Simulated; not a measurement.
`C=CCB(F)F` + `O[SiH3]` → `C=CCO[SiH3]` + `FBF`  (substitution at a C–B bond)

Gas-phase electronic energies from the program, PBE0-D4/def2-TZVP geometries. CCSD(T)/CBS adds triple-zeta CCSD(T) − MP2 to the extrapolated MP2 energy (def2 sets, frozen cores). This one scheme is used for every species. Functionals use def2-TZVPP. B3LYP here is the variant with VWN-RPA as its local correlation; programs differ in this. Each species was taken in one conformer, which may not be the lowest.

```csv
level,ΔE (kJ/mol),difference from CCSD(T)/CBS
B97M-V,98.5,4.6
r2SCANh-D4,97.5,3.6
CAM-B3LYP-D4,88.1,-5.8
ωB97X-V,90.0,-3.9
ωB97M-V,94.3,0.4
PBE-QIDH,97.2,3.3
r2SCAN,97.4,3.5
B3LYP,89.1,-4.8
r2SCANh,98.1,4.2
BHLYP,89.9,-4.0
HF/def2-SVP,80.1,-13.8
CCSD(T)/def2-SVP,80.9,-13.0
HF/def2-TZVPP,83.5,-10.4
MP2/def2-TZVPP,95.1,1.2
MP2/def2-QZVPP,96.4,2.5
CCSD/CBS(def2),94.3,0.4
CCSD(T)/CBS,93.9,0
```

Largest T1 diagnostic among the species: 0.013.

In def2-TZVPP, CCSD(T) changes the Hartree–Fock value by +7.7 kJ/mol (the triples alone add −0.4 kJ/mol) and MP2 changes it by +11.6 kJ/mol. From BLYP to BHLYP (50 % exact exchange), in def2-TZVPP and without D4, ΔE moves by +4.0 kJ/mol.

CCSD(T)/CBS has its own doubt, a few kJ/mol and more with outer-core shells, so smaller differences from it don't rank the levels.

Wall times of runs on species here (4 to 13 atoms): PBE0-D4/def2-TZVPP single point (4 runs), 0.6 to 3.2 s each; PBE0-D4/def2-TZVP vibrational analysis (4 runs), 14 s to 3.1 min each. They ran on 2 to 4 threads of AMD EPYC 9R45 (where recorded). Some hosts were shared, so the times are rough. The program was a development build.
